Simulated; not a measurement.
At3+, 82 electrons, occupied as [Hg] 6p(up 1.75, down 0.25) (fractional occupations, a model configuration). Calculated with a radial shooting solver on a logarithmic mesh with Libxc functionals: scalar-relativistic Kohn-Sham, PBE, spin-polarised, spherical densities, finite nucleus; Fermi nuclear charge, rms radius 5.5391 fm.

Normalised radial functions P(r) = r R(r), r in bohr:

r	5d down	6p down
0.0006895	0.0000	0.0007
0.0007963	0.0000	0.0009
0.000927	0.0000	0.0012
0.001079	0.0000	0.0015
0.001246	0.0000	0.0019
0.001451	0.0000	0.0024
0.001689	0.0001	0.0031
0.001951	0.0001	0.0039
0.002271	0.0001	0.0050
0.002644	0.0002	0.0064
0.003053	0.0003	0.0081
0.003555	0.0004	0.0103
0.004105	0.0006	0.0129
0.004779	0.0010	0.0163
0.005564	0.0014	0.0206
0.006425	0.0021	0.0256
0.00748	0.0031	0.0319
0.008708	0.0046	0.0396
0.01006	0.0067	0.0482
0.01171	0.0098	0.0587
0.01363	0.0143	0.0706
0.01574	0.0204	0.0829
0.01832	0.0294	0.0965
0.02133	0.0419	0.1097
0.02464	0.0579	0.1206
0.02868	0.0803	0.1285
0.03339	0.1095	0.1303
0.03856	0.1441	0.1238
0.04489	0.1880	0.1058
0.05226	0.2382	0.0743
0.06036	0.2886	0.0319
0.07026	0.3390	-0.0237
0.08115	0.3759	-0.0811
0.09447	0.3921	-0.1368
0.11	0.3714	-0.1741
0.127	0.3069	-0.1796
0.1479	0.1855	-0.1440
0.1721	0.0141	-0.0649
0.1988	-0.1763	0.0390
0.2314	-0.3729	0.1537
0.2694	-0.5195	0.2379
0.3111	-0.5704	0.2581
0.3622	-0.5008	0.1976
0.4217	-0.2996	0.0593
0.487	-0.0122	-0.1123
0.5669	0.3414	-0.2840
0.66	0.6795	-0.3890
0.7622	0.9269	-0.3879
0.8874	1.0682	-0.2680
1.033	1.0744	-0.0480
1.193	0.9735	0.2079
1.389	0.7941	0.4699
1.604	0.5976	0.6618
1.867	0.4013	0.7704
2.174	0.2419	0.7721
2.511	0.1342	0.6880
2.923	0.0632	0.5412
3.402	0.0256	0.3755
3.929	0.0092	0.2339
4.574	0.0026	0.1220
5.325	0.0006	0.0535
6.15	0.0001	0.0204
7.16	0.0000	0.0059

5d down: eigenvalue -69.453 eV, 2 radial nodes at r = 0.174, 0.490 bohr, <r> = 1.11 bohr, 90 % of the charge inside 1.64 bohr. 6p down: eigenvalue -31.568 eV, 4 radial nodes at r = 0.0660, 0.189, 0.444, 1.06 bohr, <r> = 2.26 bohr, 90 % of the charge inside 3.25 bohr.

Cost: the run behind this took 0.39 s of wall time on one thread (processor not recorded).
